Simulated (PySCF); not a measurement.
**Ra⁶⁰⁺: ionisation energy**

Ra⁶⁰⁺ [Ar] 3d10 (1S) → Ra⁶¹⁺ [Ar] 3d9 (2D), as a difference of total energies. Computed with PySCF 2.14 in an even-tempered Gaussian basis (17 s from 17 bohr⁻², ratio 2.5; 13 p from 22 bohr⁻², ratio 2.5; 7 d from 22 bohr⁻², ratio 2.5; 4 f from 89 bohr⁻², ratio 2.7; 3 g from 130 bohr⁻², ratio 2.7), with the spin-free X2C one-electron Hamiltonian (Gaussian nucleus). Correlated levels: outer shells: [Ne] frozen; virtual orbitals above 40 to 60 times the deepest correlated orbital energy dropped. The calculations carry no spin-orbit coupling.

| method | ionisation energy (eV) |
| --- | --- |
| UHF | 6631.1 |
| LDA | 6626.6 |
| PBE | 6625.9 |
| PBE0 | 6627.8 |
| r2SCAN | 6628.6 |
| MN15 | 6621.7 |
| PBEsol | 6625.9 |
| MP2 (outer shells) | 6632.8 |
| SCS-MP2 (outer shells) | 6632.5 |

A first-order spin-orbit estimate (lowest level to lowest level, LS coupling) adds -61.024 eV.

Breit and QED terms and the two-electron picture change are absent.

For comparison: 6565 ± 10 eV (theoretical estimate listed by NIST; NIST Atomic Spectra Database, ionization energies).
